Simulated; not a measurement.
Results of a calculation; reference values are marked as such.
Sn I, 50 electrons, occupied as [Kr] 4d10 5s2 5p2. Level of theory: scalar-relativistic Kohn-Sham, LDA (Slater exchange, VWN5 correlation), spin-polarised, spherical densities, point nucleus; open shells are filled with parallel spins first (spin-orbit coupling, left out, can overturn this in heavy ions) (a radial shooting solver on a logarithmic mesh with Libxc functionals).

Normalised radial functions P(r) = r R(r), r in bohr:

```
   r/bohr * 4p down, o 5s down (the largest magnitude, 1.22, reaches the edge; | marks zero, & curves that meet)
 0.001382                             *o
 0.001635                             *o
 0.001918                             *o
 0.002251                             *o
 0.002642                             *o
 0.003125                             *o
 0.003668                             *o
 0.004304                             *o
 0.005051                             *o
 0.005975                             |*o
 0.007011                             |*o
 0.008228                             |*o
 0.009656                             |*o
  0.01142                             | &
   0.0134                             | &
  0.01573                             | o*
  0.01846                             | o*
  0.02184                             | o *
  0.02562                             |o   *
  0.03007                             |o    *
  0.03529                             o      *
  0.04141                            o|       *
  0.04899                           o |        *
  0.05749                           o |         *
  0.06746                          o  |         *
  0.07917                          o  |        *
  0.09365                          o  |      *
   0.1099                          o  |   *
    0.129                            o*
   0.1513                        *    |o
    0.179                   *         |  o
   0.2101                *            |   o
   0.2465              *              |    o
   0.2893               *             |    o
   0.3422                     *       |  o
   0.4016                            &|
   0.4713                         o   |        *
   0.5531                      o      |                 *
   0.6543                     o       |                       *
   0.7678                       o     |                          *
    0.901                          o  |                         *
    1.057                             | o                   *
    1.241                             |       o       *
    1.468                             |         *  o
    1.723                             |     *         o
    2.021                             |  *            o
    2.372                             |*             o
    2.806                             *            o
    3.293                             *         o
    3.864                             *      o
    4.535                             *   o
    5.364                             * o
    6.295                             *o
    7.387                             &
    8.669                             &
    10.26                             &
    12.03                             &
    14.12                             &
    16.57                             &
    19.61                             &
    23.01                             &
       27                             &
```

4p down: eigenvalue -89.395 eV, 2 radial nodes at r = 0.129, 0.406 bohr, <r> = 0.886 bohr, 90 % of the charge inside 1.30 bohr. 5s down: eigenvalue -10.152 eV, 4 radial nodes at r = 0.0363, 0.144, 0.390, 0.984 bohr, <r> = 2.38 bohr, 90 % of the charge inside 3.54 bohr.

Timing: the run behind this took 0.27 s (wall time) on one thread (processor not recorded).
